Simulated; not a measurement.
Someone proposes this structure and relaxes it. [CH2Cl]−, start shape: T-shaped, trans H/H.

```xyz
4

C     -0.4606     0.0000     0.0000
H     -0.4606     0.0000     1.1074
H     -0.4606     0.0000    -1.1074
Cl     1.3817     0.0000     0.0000
```
Charge -1, spin multiplicity 1.

Calculation: PBE-D3(BJ)/def2-TZVPD, restricted.

After 8 energy evaluations the energy has fallen by 25.7 kcal/mol and the intended bonds are there, in a shape that is trigonal planar. The end point (C2v): first-order saddle, 916i cm⁻¹. The lowest imaginary mode moves mainly H2, H3. The symmetry of the start probably held the run here.
Pushed off the saddle, the structure relaxes by a further 14.2 kcal/mol and now the bonds are those of the previous point, in a shape that is pyramidal, angles summing to 300° (now against before: C–Cl 1.94 against 1.80 Å; sorted bond angles differing by up to 26°). The end point (Cs): minimum.

Final distances C1–H2 1.118 Å, C1–H3 1.118 Å, C1–Cl4 1.941 Å; angles at C1 99, 99, 102°.

Bonds are judged by distance (1.2 times the sum of covalent radii, 1.32 for bridging hydrogen, 1.5 where pieces are held stiffly; atoms across a flat four-ring of two O, N, S or halogen bridges, and doubly bridged s-block atoms, are not joined).
